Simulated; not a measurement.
No+, configuration [Rn] 5f14 7s1 (the NIST ground configuration).

Calculated with a radial shooting solver on a logarithmic mesh with Libxc functionals: Dirac Kohn-Sham, Slater X-alpha with alpha = 0.667, spin-unpolarised, spherical densities, point nucleus.

Energy parts (eV):
| part | energy |
|---|---|
| total | -1000918.67 |
| kinetic | 1319416.97 |
| electron-nucleus | -2672252.13 |
| Hartree | 367020.72 |
| exchange | -15104.24 |

Orbitals (lengths in bohr, moments of r in powers of bohr; <r^-3> diverges for s and p1/2):
orbital  occ.  eigenvalue (eV)  <r^-3>       <r^4>
1s1/2       2        -149895.5       -   1.098e-07
2s1/2       2        -29161.71       -  0.00001407
2p1/2       2        -28194.60       -   7.778e-06
2p3/2       4        -21701.66   51720  0.00001800
3s1/2       2        -7592.374       -   0.0005012
3p1/2       2        -7156.193       -   0.0004172
3p3/2       4        -5619.914   13430   0.0007658
3d3/2       4        -4964.703    2417   0.0004712
3d5/2       6        -4674.841    1738   0.0005555
4s1/2       2        -2044.871       -    0.009704
4p1/2       2        -1843.426       -    0.009637
4p3/2       4        -1422.435    3749     0.01647
4d3/2       4        -1113.638   648.0     0.01627
4d5/2       6        -1040.000   451.2     0.01868
4f5/2       6        -632.6389   118.2     0.01693
4f7/2       8        -611.9371   108.9     0.01807
5s1/2       2        -476.8008       -      0.1544
5p1/2       2        -392.8874       -      0.1773
5p3/2       4        -281.3081   985.6      0.3091
5d3/2       4        -161.0465   146.9      0.4682
5d5/2       6        -144.7412   99.92      0.5508
5f5/2       6         -12.6712   14.12       4.328
5f7/2       8         -10.3394   12.41       5.687
6s1/2       2         -69.5243       -       3.874
6p1/2       2         -44.6037       -       6.409
6p3/2       4         -28.0326   131.3       15.06
7s1/2       1          -9.1759       -       270.4

The highest occupied level is 7s1/2 at -9.176 eV. The density falls to 0.001 e/bohr^3 at r = 4.32 bohr. Summed over all electrons, <r^2> = 65.78 bohr^2, which gives a Langevin (diamagnetic) susceptibility term of -52.1 x 10^-6 cm^3/mol.

The calculation behind this needed 0.29 s of wall time on one thread (processor not recorded).
